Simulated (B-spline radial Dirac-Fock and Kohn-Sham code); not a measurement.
# Elastic and transport cross sections of dubnium for electrons

These are calculated numbers from a radial atomic solver; the model is relativistic (Dirac) partial waves in the static field of the Dirac-Fock atom with Furness-McCarthy exchange, without polarisation or absorption potentials. σ_tr1 and σ_tr2 weight the cross section with 1 − P₁ and 1 − P₂ of cos θ; "backward" is the share scattered beyond 90°.

| energy (eV) | σ (a₀²) | σ_tr1 (a₀²) | σ_tr2 (a₀²) | σ/σ_tr1 | backward (%) |
| --- | --- | --- | --- | --- | --- |
| 388 | 14.7 | 3.92 | 5.32 | 3.74 | 8.8 |
| 496 | ? | ? | ? | ? | ? |
| 500 | 14.5 | 3.68 | 5.09 | 3.94 | 9.9 |
| 529 | 14.4 | 3.64 | 4.98 | 3.96 | 10 |
| 653 | 13.8 | 3.43 | 4.42 | 4.02 | 12 |
| 800 | 13.0 | 3.16 | 3.77 | 4.11 | 12 |
| 919 | 12.4 | 2.94 | 3.32 | 4.21 | 11 |
| 996 | 12.0 | 2.80 | 3.08 | 4.28 | 11 |
| 1000 | 12.0 | 2.79 | 3.06 | 4.28 | 11 |
| 1090 | 11.6 | 2.64 | 2.82 | 4.38 | 10 |
| 1430 | 10.3 | 2.15 | 2.16 | 4.78 | 8.8 |
| 1500 | 10.0 | 2.06 | 2.06 | 4.87 | 8.6 |
| 1680 | 9.53 | 1.87 | 1.84 | 5.11 | 8.1 |
| 1710 | 9.46 | 1.84 | 1.81 | 5.15 | 8.0 |
| 2000 | 8.80 | 1.58 | 1.56 | 5.56 | 7.4 |
| 2870 | 7.43 | 1.08 | 1.12 | 6.86 | 6.2 |
| 3000 | 7.28 | 1.03 | 1.08 | 7.06 | 6.0 |
| 3550 | 6.72 | 0.850 | 0.925 | 7.90 | 5.3 |
| 3960 | 6.38 | 0.748 | 0.837 | 8.53 | 4.8 |
| 4700 | 5.87 | 0.607 | 0.713 | 9.66 | 4.1 |

Q: Fill in the row for 496 eV.

A: σ = 14.5 a₀², σ_tr1 = 3.69 a₀², σ_tr2 = 5.10 a₀², σ/σ_tr1 = 3.93, backward 9.8 %. The ratio σ/σ_tr1 is roughly the number of elastic collisions that randomise the direction.
